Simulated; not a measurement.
Task: Calculated with a radial shooting solver on a logarithmic mesh with Libxc functionals: scalar-relativistic Kohn-Sham, LB94 model potential, spin-unpolarised, spherical densities, finite nucleus; Fermi nuclear charge, rms radius of each element as measured or else 0.836 A^(1/3) + 0.57 fm. Response by self-consistent Sternheimer equations with the Hartree and adiabatic LDA kernel, the relativistic mass of each level held fixed and spin-orbit coupling left out. For heavy and open-shell atoms this level of theory can miss by tens of per cent. Rank No+, Ni2+, Fr+, Tl3+, Zr, Cl (NIST ground configurations) by static dipole polarisability, largest first.

Result: Zr 91.51, No+ 30.22, Fr+ 19.90, Cl 14.96, Tl3+ 5.243, Ni2+ 2.996 bohr^3.

Run times: 6 timed runs behind this took 0.23 to 3.1 s of wall time each (median 0.77 s), on one thread (processor not recorded).
